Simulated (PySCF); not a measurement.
C5H7FNO (charge +1).
SMILES with atom numbers: `[CH3:1][c:2]1[c:3]([F:4])[o:5][cH:6][n+:7]1[CH3:8]` (hydrogens: H9, H10, H11 on C1; H12 on C6; H13, H14, H15 on C8)

Geometry (PBE0-D3(BJ)/def2-SVP, Å), atoms numbered from 1 in this order:
```
atom  x, y, z in Å
C1     0.3087    1.8213    0.0540
C2     0.6324    0.3799   -0.0173
C3     1.8193   -0.2743   -0.1002
F4     3.0298    0.1324   -0.1402
O5     1.6193   -1.6071   -0.1466
C6     0.3264   -1.8067   -0.0888
N7    -0.3068   -0.6589   -0.0111
C8    -1.7491   -0.4774    0.0688
H9    -0.1783    2.0792    1.0069
H10    1.2356    2.4043   -0.0206
H11   -0.3505    2.1278   -0.7721
H12   -0.0885   -2.8138   -0.1078
H13   -2.2378   -1.4575    0.0243
H14   -2.0016    0.0180    1.0156
H15   -2.0848    0.1393   -0.7750
```

Level: PBE0/def2-SVPD in PySCF, non-relativistic, on one gas-phase PBE0-D3(BJ)/def2-SVP geometry that isn't relaxed in the solvent. The solvent is an IEF-PCM continuum (van der Waals radii × 1.2), and excitations are vertical TDDFT with non-equilibrium linear response and a frozen core. Specific hydrogen bonds and non-electrostatic terms are outside this model.

```
run  E − E(gas) (kcal/mol)  HOMO (eV)  HOMO–LUMO gap (eV)  lowest singlet (eV)  static polarisability (au)
gas                   0.00     -12.52                6.27                 5.54                        63.3
  P                 -44.52      -8.99                6.39                 5.56                        77.0
  Q                 -31.41     -10.02                6.34                 5.52                        71.6
```

Question: The runs were made in benzene and chloroform. Which run belongs to which solvent?

Answer: P = chloroform, Q = benzene. The dielectric constants are 2.271 (benzene), 4.711 (chloroform), and the energy falls further as ε rises. The optical constants n² used for the excitations are 2.25, 2.09 in the same order. In this model the ground state sees the solvent through ε alone.

Question: How constant is the ratio of the lowering to 1 − 1/ε?

Answer: 
| solvent | 1 − 1/ε | E − E(gas) (kcal/mol) | ratio (kcal/mol) | polarisation term (kcal/mol) |
| --- | --- | --- | --- | --- |
| benzene | 0.560 | -31.41 | -56.1 | -31.63 |
| chloroform | 0.788 | -44.52 | -56.5 | -45.09 |

The ratio changes by +0.7 % in size from benzene to chloroform. The polarisation term is half the interaction of the solute with the induced surface charges.

The run took about 80 s of CPU time (one thread, shared machine). This is the whole response run at PBE0/def2-SVPD in chloroform, SCF included.
